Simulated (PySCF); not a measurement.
Isomers of C6H8F3N, one GFN2-xTB conformer each. Single-point energies are computed at PBE0/pcSseg-1 (PySCF, gas phase, no added dispersion term), electronic only.

Question: Rank them by PBE0/pcSseg-1 energy, lowest first (kJ/mol).
A. `[F:1][C:2]([F:3])([F:4])[C:5]1=[N:6][CH2:7][CH2:8][CH2:9][CH2:10]1` with C5–N6–C7–C8 14°, N6–C7–C8–C9 -45°, C7–C8–C9–C10 60°, C8–C9–C10–C5 -45°
B. `[CH3:1][N:2]1[CH2:3][CH2:4][C:5]([CH:6]([F:7])[F:8])=[C:9]1[F:10]` with C4–C5–C6–F7 56°, C1–N2–C3–C4 -161°, N2–C3–C4–C5 12°, C3–C4–C5–C6 177°, C1–N2–C9–C5 156°
C. `[CH3:1][CH2:2][CH2:3][C@@H:4]1[N:5]=[C:6]1[C:7]([F:8])([F:9])[F:10]` with C1–C2–C3–C4 -178°, C2–C3–C4–N5 33°
D. `[CH3:1]/[N:2]=[CH:3]/[C@@H:4]1[CH2:5][C@:6]1([F:7])[CH:8]([F:9])[F:10]` with N2–C3–C4–C5 -151°, C5–C6–C8–F9 -1°
E. `[NH2:1][C@:2]12[CH2:3][C@:4]([C:5]([F:6])([F:7])[F:8])([CH2:9]1)[CH2:10]2` with H–N1–C2–C3 60° and -177°

Answer: A (0.0), B (76.7), E (141.8), D (166.7), C (183.9).

As drawn, the highest has a three-membered ring, which the lowest lacks. GFN2-xTB itself gives, in the same order: 0.0, 17.1, 153.2, 136.7, 220.8. Both levels put the same isomer lowest; measured from each level's own lowest isomer, the values differ by up to 59.6 kJ/mol (CN1CCC(C(F)F)=C1F: 17.1 against 76.7).

Which frontier levels, dipoles and rotational constants go with these structures?

```tsv
SMILES	HOMO (eV, PBE0/pcSseg-1)	LUMO (eV)	dipole (D)	A, B, C (MHz)
FC(F)(F)C1=NCCCC1	-7.46	-0.71	3.93	2601, 909.2, 787.4
CN1CCC(C(F)F)=C1F	-5.92	0.57	4.16	2421, 853.7, 722.7
N[C@]12C[C@](C(F)(F)F)(C1)C2	-7.15	1.15	3.25	2970, 852.9, 851.8
C/N=C/[C@@H]1C[C@]1(F)C(F)F	-7.25	-0.12	1.60	1864, 893.4, 758.3
CCC[C@@H]1N=C1C(F)(F)F	-8.22	-1.55	2.12	2336, 749.0, 678.4
```

Run times: 5 timed runs behind this (PBE0/pcSseg-1 NMR shielding; inputs of 18 atoms) needed 36 s to 2.3 min of wall time each (median 38 s), on one thread of Arm Neoverse V1 (where recorded). Some hosts were shared with other jobs, which can slow a run.
